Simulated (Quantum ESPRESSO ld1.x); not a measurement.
Input file for ld1.x (Quantum ESPRESSO 7.5):

```
 &input
    zed=95.0,
    iswitch=1,
    rel=1,
    lsd=1,
    dft='PZ',
    config='[Kr] 4d4',
    verbosity='high',
    prefix='ld1',
    max_out_wfc=37,
    file_charge='ld1.rho',
 /
```

Output (excerpt):

```
     Program LD1 v.7.5 starts

     --------------------------- All-electron run ----------------------------

     scalar relativistic calculation

     atomic number is 95.00
     dft =PZ   lsd =1 sic =0 latt =0  beta=0.20 tr2=1.0E-14
     Exchange-correlation= PZ
                           (   1   1   0   0   0   0   0)
     mesh =2145 r(mesh) =  99.29777 a.u. xmin = -8.00 dx = 0.00800
     1 Ry =  13.60569312 eV, c = 137.03599908

     n l     nl                  e(Ry)          e(Ha)          e(eV)
     1 0     1S 1( 1.00)   -9448.663702419   -4724.331851210-128555.6187575
     2 0     2S 1( 1.00)   -1966.329622392    -983.164811196 -26753.2774209
     2 1     2P 1( 3.00)   -1652.819374084    -826.409687042 -22487.7531915
     3 0     3S 1( 1.00)    -657.964965617    -328.982482808  -8952.0694079
     3 1     3P 1( 3.00)    -571.005974112    -285.502987056  -7768.9320552
     4 0     4S 1( 1.00)    -304.385390505    -152.192695252  -4141.3742143
     4 1     4P 1( 3.00)    -272.678034464    -136.339017232  -3709.9736583
     3 2     3D 1( 5.00)    -501.703268752    -250.851634376  -6826.0207134
     4 2     4D 1( 4.00)    -245.197337931    -122.598668966  -3336.0797345
     1 0     1S 2( 1.00)   -9448.642147513   -4724.321073756-128555.3254880
     2 0     2S 2( 1.00)   -1965.875956509    -982.937978255 -26747.1049821
     2 1     2P 2( 3.00)   -1652.415111706    -826.207555853 -22482.2529217
     3 0     3S 2( 1.00)    -657.650814266    -328.825407133  -8947.7951610
     3 1     3P 2( 3.00)    -570.666162033    -285.333081016  -7764.3086763
     4 0     4S 2( 1.00)    -303.324642866    -151.662321433  -4126.9420075
     4 1     4P 2( 3.00)    -271.636958163    -135.818479082  -3695.8090936
     3 2     3D 2( 5.00)    -501.275539505    -250.637769753  -6820.2011606
     4 2     4D 2( 0.00)    -244.149377293    -122.074688646  -3321.8215036

     final scf error:  9.9E-15 reached in  27 iterations

     Etot =  -56147.909154 Ry,  -28073.954577 Ha, -763931.221451 eV
     Total magnetization:    4.00 Bohr mag.

     Ekin =   67946.689084 Ry,   33973.344542 Ha,  924461.800395 eV
     Encl = -134034.391031 Ry,  -67017.195516 Ha,-1823630.792302 eV
     Eh   =   10664.661202 Ry,    5332.330601 Ha,  145100.107579 eV
     Exc  =    -724.868409 Ry,    -362.434204 Ha,   -9862.337123 eV
```

Run on one thread of a shared host, so times are rough (Intel(R) Xeon(R) Processor @ 2.60GHz): 0.73 s of CPU time, 0.77 s wall, 27 iterations on 2145 mesh points.
